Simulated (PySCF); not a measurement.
Field gradients from PBE0/pcSseg-1 densities (PySCF, non-relativistic) at GFN2-xTB geometries, isolated species, one conformer each; χzz is the principal value of largest magnitude, with Q(17O) = −0.0256 b, Q(14N) = 0.02044 b, Q(33S) = −0.0678 b. Where η is near 1, a small change in the tensor can flip the sign of χzz. GFN2-xTB bond lengths can be off by several hundredths of an ångström, more for odd bonds, and the gradients follow them. With so small a basis the couplings can be 20 % off.

Question: Rank these 17O sites by the size of the quadrupole coupling, smallest first.
A. O7 (ester single-bonded oxygen) in `[CH3:1]/[C:2](=[N:3]\[SiH3:4])[C@H:5]([CH3:6])[O:7][CH:8]=[O:9]`
B. O2 (ether oxygen) in `[CH3:1][O:2][CH2:3][SiH2:4][O:5][C@H:6]([CH3:7])[C:8]#[N:9]`
C. O9 (silyl ether oxygen) in `[CH2:1]=[CH:2][C@@H:3]1[CH2:4][CH2:5][O:6][Si@@H:7]([NH2:8])[O:9]1`
D. O2 (ether oxygen) in `[CH3:1][O:2]/[C:3](=[CH:4]/[SiH3:5])[CH2:6][C:7]([NH2:8])=[O:9]`
E. The furan-type oxygen of `C/C=[N+](\C)Cc1ccco1`

Answer: E (8.635 MHz), A (9.656 MHz), C (10.17 MHz), D (11.10 MHz), B (12.27 MHz).

Question: Rank these 14N sites by the size of the quadrupole coupling, smallest first.
A. The cyano nitrogen of `CO[C@@H]1C[Si@H](C#N)[SiH2][SiH2]1`
B. N9 (nitrile nitrogen) in `[CH2:1]=[C:2]([CH2:3][CH2:4][CH3:5])/[N:6]=[CH:7]/[C:8]#[N:9]`
C. The nitrogen bonded to 2 S of `O=S(=O)(F)[N-]S(=O)(=O)C(F)(F)F`
D. The nitrogen bonded to P and Si of `CP1(=N[SiH3])CCSCC1`
E. The iminium nitrogen of `C/C=[N+](\C)Cc1ccco1`
F. The amide nitrogen of `CO[C@@H]1[C@@H]([SiH3])[C@H]1C(N)=O`

Answer: E (0.804 MHz), D (2.553 MHz), C (4.335 MHz), F (4.660 MHz), B (4.894 MHz), A (5.390 MHz).

Question: Rank these 33S sites by the size of the quadrupole coupling, smallest first.
A. The sulfide sulfur of `CP1(=N[SiH3])CCSCC1`
B. S2 (sulfonyl sulfur) in `[O:1]=[S:2](=[O:3])([F:4])[N-:5][S:6](=[O:7])(=[O:8])[C:9]([F:10])([F:11])[F:12]`
C. The sulfur bonded to C and Si of `CC(C)[SiH2]SC[SiH2]Cl`
D. The sulfur bonded to 2 Si of `CCC[Si@H](Cl)S[SiH2]C`

Answer: B (18.41 MHz), D (25.25 MHz), C (38.09 MHz), A (48.11 MHz).

All sites together:

```tsv
nucleus	site	Vzz (au)	η	χzz (MHz)
17O	O2 (ether oxygen) in [CH3:1][O:2][CH2:3][SiH2:4][O:5][C@H:6]([CH3:7])[C:8]#[N:9]	-2.040	0.99	12.27
17O	O9 (silyl ether oxygen) in [CH2:1]=[CH:2][C@@H:3]1[CH2:4][CH2:5][O:6][Si@@H:7]([NH2:8])[O:9]1	1.692	0.46	-10.17
17O	the furan-type oxygen of C/C=[N+](\C)Cc1ccco1	1.436	0.06	-8.635
17O	O7 (ester single-bonded oxygen) in [CH3:1]/[C:2](=[N:3]\[SiH3:4])[C@H:5]([CH3:6])[O:7][CH:8]=[O:9]	1.605	0.30	-9.656
17O	O2 (ether oxygen) in [CH3:1][O:2]/[C:3](=[CH:4]/[SiH3:5])[CH2:6][C:7]([NH2:8])=[O:9]	1.845	0.67	-11.10
14N	the nitrogen bonded to 2 S of O=S(=O)(F)[N-]S(=O)(=O)C(F)(F)F	0.903	0.69	4.335
14N	the iminium nitrogen of C/C=[N+](\C)Cc1ccco1	-0.167	0.23	-0.804
14N	the amide nitrogen of CO[C@@H]1[C@@H]([SiH3])[C@H]1C(N)=O	-0.970	0.04	-4.660
14N	the cyano nitrogen of CO[C@@H]1C[Si@H](C#N)[SiH2][SiH2]1	-1.122	0.04	-5.390
14N	N9 (nitrile nitrogen) in [CH2:1]=[C:2]([CH2:3][CH2:4][CH3:5])/[N:6]=[CH:7]/[C:8]#[N:9]	-1.019	0.09	-4.894
14N	the nitrogen bonded to P and Si of CP1(=N[SiH3])CCSCC1	0.532	0.55	2.553
33S	S2 (sulfonyl sulfur) in [O:1]=[S:2](=[O:3])([F:4])[N-:5][S:6](=[O:7])(=[O:8])[C:9]([F:10])([F:11])[F:12]	1.156	0.33	-18.41
33S	the sulfur bonded to C and Si of CC(C)[SiH2]SC[SiH2]Cl	-2.391	0.91	38.09
33S	the sulfide sulfur of CP1(=N[SiH3])CCSCC1	-3.020	0.59	48.11
33S	the sulfur bonded to 2 Si of CCC[Si@H](Cl)S[SiH2]C	-1.585	0.66	25.25
```

Run times: 12 timed runs behind this (PBE0/pcSseg-1 NMR shielding; inputs of 12 to 23 atoms) needed 36 s to 3.1 min of wall time each (median 57 s), on one thread of various Arm Neoverse and Intel Xeon processors (where recorded). Some hosts were shared, so the times are rough.
